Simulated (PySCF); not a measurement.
Zero-point energy (kcal/mol) of eight silicon and germanium compounds: PBE-D3(BJ) beside B3LYP-D3(BJ), computed with PySCF for isolated molecules in the bases named; differences from unrounded values. The eight are the first of their class met in an unordered collection, after screening for sound electronic states; none was chosen by its value. Each level has its own optimised geometry.

| molecule | basis | B3LYP-D3(BJ) | PBE-D3(BJ) | difference |
|---|---|---|---|---|
| silyloxysilylformaldehyde (CH6O2Si2), SMILES O=C[SiH2]O[SiH3] | def2-SVP | 40.84 | 39.43 | -1.41 |
| Si(F)(Cl)2(OMe) (CH3Cl2FOSi), SMILES CO[Si](F)(Cl)Cl | def2-SVP | 31.04 | … | … |
| C₃H₇FSi₂, SMILES C#C[SiH2][C@H](F)[SiH3] | def2-SVP | 50.70 | … | … |
| C₂H₄ClFOSi, SMILES CC(=O)[Si@@H](F)Cl | def2-SVP | 37.48 | 36.33 | -1.15 |
| chloro(chlorosilyloxy)silane (Cl2H4OSi2), SMILES Cl[SiH2]O[SiH2]Cl | def2-SVP | 27.36 | … | … |
| C₂H₉FOSi₂, SMILES OCC[SiH2][SiH2]F | def2-SVP | 67.93 | 65.97 | -1.95 |
| C₄H₈OSi, SMILES C=C([SiH3])CC=O | def2-SVP | 65.39 | 63.35 | -2.05 |
| C4H5ClSi, SMILES C#C[Si@H](Cl)C=C | def2-SVP | 45.48 | 44.12 | -1.35 |

**Question.** Some entries are withheld; supply them. (An estimate is asked for; the answer gives what the named calculation found.)

**Answer.** 
- Si(F)(Cl)2(OMe) (CH3Cl2FOSi), SMILES CO[Si](F)(Cl)Cl, PBE-D3(BJ): 30.18
- Si(F)(Cl)2(OMe) (CH3Cl2FOSi), SMILES CO[Si](F)(Cl)Cl, difference: -0.86
- chloro(chlorosilyloxy)silane (Cl2H4OSi2), SMILES Cl[SiH2]O[SiH2]Cl, PBE-D3(BJ): 26.43
- chloro(chlorosilyloxy)silane (Cl2H4OSi2), SMILES Cl[SiH2]O[SiH2]Cl, difference: -0.93
- C₃H₇FSi₂, SMILES C#C[SiH2][C@H](F)[SiH3], PBE-D3(BJ): 49.03
- C₃H₇FSi₂, SMILES C#C[SiH2][C@H](F)[SiH3], difference: -1.67

PBE-D3(BJ) lies below B3LYP-D3(BJ) in 8 and above it in 0 of the eight; the mean signed difference is -1.42 and the largest -2.05 kcal/mol.
